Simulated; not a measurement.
Reactions of `[SiH3][CH]1[O][GeH]1[Cl]`.

Calculated with an electronic-structure code (gas phase, PBE0-D4/def2-TZVP geometries, no zero-point term in ΔE). CBS: MP2 limit from def2 TZ/QZ plus the TZ coupled-cluster correction, frozen cores. This one scheme is used for every species. Functionals use def2-TZVPP. B3LYP here is the variant with VWN-RPA as its local correlation; programs differ in this. For Br, Ge, Mg, Se outer-core shells are correlated without core-valence functions, which leaves a few kJ/mol of doubt a bond. Scalar relativity is left out up to krypton. Each species was taken in one conformer, which may not be the lowest.

```
                                                                                               reaction  ωB97X-V (kJ/mol)  B3LYP-D4 (kJ/mol)  CCSD(T)/CBS(def2) (kJ/mol)
          `[SiH3][C@H]1[O][Ge@@H]1[Cl]` + `N[SiH2][SeH]` → `[SiH3]N[SiH2][SeH]` + `[Cl][GeH]1[CH2][O]1`               -55                -56                         -54
                            `[SiH3][C@H]1[O][Ge@@H]1[Cl]` + `CCN` → `CCN[SiH3]` + `[Cl][GeH]1[CH2][O]1`               -47                -48                         -44
          `[SiH3][C@H]1[O][Ge@@H]1[Cl]` + `NB(O)O[SiH3]` → `NB(O[SiH3])O[SiH3]` + `[Cl][GeH]1[CH2][O]1`               -91                -95                         -87
                              `[SiH3][C@H]1[O][Ge@@H]1[Cl]` + `BO` → `BO[SiH3]` + `[Cl][GeH]1[CH2][O]1`               -82                -83                         -79
`[SiH3][C@H]1[O][Ge@@H]1[Cl]` + `O[SiH](Br)O[SiH3]` → `[SiH3]O[SiH](Br)O[SiH3]` + `[Cl][GeH]1[CH2][O]1`              -106               -109                        -104
           `[SiH3][C@H]1[O][Ge@@H]1[Cl]` + `[OH][Mg][Cl]` → `[SiH3][O][Mg][Cl]` + `[Cl][GeH]1[CH2][O]1`              -120               -120                        -120
```

Largest T1 diagnostic: 0.014, for `BO`.

Wall times of runs on species here (4 to 14 atoms): PBE0-D4/def2-TZVPP single point (14 runs), 0.65 to 10 s each on 2 to 4 threads, plus one NVIDIA H100 GPU for 2 of the runs; PBE0-D4/def2-TZVP vibrational analysis (10 runs), 8.5 s to 5 min each on 2 to 4 threads. They ran on various AMD EPYC, Arm Neoverse and Intel Xeon processors (where recorded). Some hosts and some GPUs were shared, so the times are rough. The program was a development build.
